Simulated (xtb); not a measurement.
C₃H₁₁AlO, charge +1, doublet, geometry from GFN2-xTB (such geometries of metal compounds can be far from the true shape) (a state made from the parent by changing its charge; the spin is typed, not shown lowest); GFN2-xTB run with xtb.

The xtb input:
```
$ xtb mol.xyz --gfn 2 --chrg 1 --uhf 1 --json

# file mol.xyz
16

Al     0.08489442    -0.07646108    -0.14499353
C      1.25550492     1.37015824    -0.92203219
H      2.02191481     0.89584278    -1.53547589
H      1.75553415     1.93701515    -0.13260873
H      0.68868356     2.05583537    -1.55449270
C      1.11475248    -1.18244820     1.22809877
H      1.66680648    -0.53012708     1.90332434
H      1.81342931    -1.80521834     0.67479898
H      0.43202906    -1.81638243     1.79199781
C     -1.27139896    -1.18352032    -1.14143714
H     -1.91342489    -0.56939064    -1.77604456
H     -1.89335573    -1.75994974    -0.45161671
H     -0.73727867    -1.88710563    -1.78077578
O     -1.08436708     0.98309383     0.91182495
H     -1.98730151     0.74138523     1.16191344
H     -0.86887790     1.84220056     1.30151959
```

### Question
Predict the main parts of the log of this xtb run.

### Answer

```
   ID    Z sym.   atoms
    1   13 Al     1
    2    6 C      2, 6, 10
    3    1 H      3-5, 7-9, 11-13, 15, 16
    4    8 O      14

           -------------------------------------------------
          |                Calculation Setup                |
           -------------------------------------------------

           -------------------------------------------------
          |                 G F N 2 - x T B                 |
           -------------------------------------------------

          ...................................................
          :                      SETUP                      :
          :.................................................:
          :  # basis functions                  37          :
          :  # atomic orbitals                  36          :
          :  # shells                           22          :
          :  # electrons                        31          :
          :  max. iterations                   250          :
          :  Hamiltonian                  GFN2-xTB          :
          :  restarted?                      false          :
          :  GBSA solvation                  false          :
          :  PC potential                    false          :
          :  electronic temp.          300.0000000     K    :
          :  accuracy                    1.0000000          :
          :  -> integral cutoff          0.2500000E+02      :
          :  -> integral neglect         0.1000000E-07      :
          :  -> SCF convergence          0.1000000E-05 Eh   :
          :  -> wf. convergence          0.1000000E-03 e    :
          :  Broyden damping             0.4000000          :
          :  net charge                          1          :
          :  unpaired electrons                  1          :
          ...................................................

 iter      E             dE          RMSdq      gap      omega  full diag
   1    -16.8557785 -0.168558E+02  0.589E+00    6.49       0.0  T
   2    -16.8306451  0.251334E-01  0.528E+00    6.06       1.0  T
   3    -16.8374308 -0.678565E-02  0.409E+00    6.16       1.0  T
   4    -16.8557995 -0.183687E-01  0.230E+00    6.74       1.0  T
   5    -16.8785233 -0.227238E-01  0.162E+00    6.62       1.0  T
   6    -16.8959678 -0.174446E-01  0.118E+00    6.83       1.0  T
   7    -16.8931600  0.280779E-02  0.116E+00    6.87       1.0  T
   8    -16.9027119 -0.955182E-02  0.871E-01    6.89       1.0  T
[...]
         :: total energy             -16.700461472881 Eh    ::
[...]

 Mol. C6AA /au·bohr⁶  :       1779.931525
 Mol. C8AA /au·bohr⁸  :      57138.940907
 Mol. α(0) /au        :         68.671235

Wiberg/Mayer (AO) data.
largest (>0.10) Wiberg bond orders for each atom

 ---------------------------------------------------------------------------
     #   Z sym  total        # sym  WBO       # sym  WBO       # sym  WBO
 ---------------------------------------------------------------------------
     1  13 Al   3.650 --    10 C    0.857     2 C    0.850     6 C    0.764
                            14 O    0.613
     2   6 C    3.695 --     3 H    0.922     5 H    0.916     4 H    0.910
                             1 Al   0.850
     3   1 H    0.986 --     2 C    0.922
     4   1 H    0.983 --     2 C    0.910
     5   1 H    0.983 --     2 C    0.916
     6   6 C    3.647 --     8 H    0.932     9 H    0.924     7 H    0.923
                             1 Al   0.764
     7   1 H    0.984 --     6 C    0.923
     8   1 H    0.986 --     6 C    0.932
     9   1 H    0.984 --     6 C    0.924
    10   6 C    3.697 --    13 H    0.922    11 H    0.915    12 H    0.910
                             1 Al   0.857
    11   1 H    0.983 --    10 C    0.915
    12   1 H    0.983 --    10 C    0.910
    13   1 H    0.986 --    10 C    0.922
    14   8 O    2.330 --    16 H    0.839    15 H    0.838     1 Al   0.613
    15   1 H    0.864 --    14 O    0.838
    16   1 H    0.864 --    14 O    0.839
 ---------------------------------------------------------------------------

Topologies differ in total number of bonds
Writing topology from bond orders to xtbtopo.mol

molecular dipole:
                 x           y           z       tot (Debye)
 q only:       -0.811       0.736       0.845
   full:       -0.919       0.833       0.943       3.962
molecular quadrupole (traceless):
                xx          xy          yy          xz          yz          zz
 q only:        1.394      -2.026       0.576      -2.949       3.050      -1.970
  q+dip:        1.752      -1.327       0.865      -2.952       3.251      -2.617
   full:        1.584      -3.278       0.483      -4.392       4.386      -2.067

           -------------------------------------------------
          | TOTAL ENERGY              -16.700461472881 Eh   |
          | GRADIENT NORM               0.000067265818 Eh/α |
          | HOMO-LUMO GAP               6.943589419677 eV   |
           -------------------------------------------------

normal termination of xtb
```
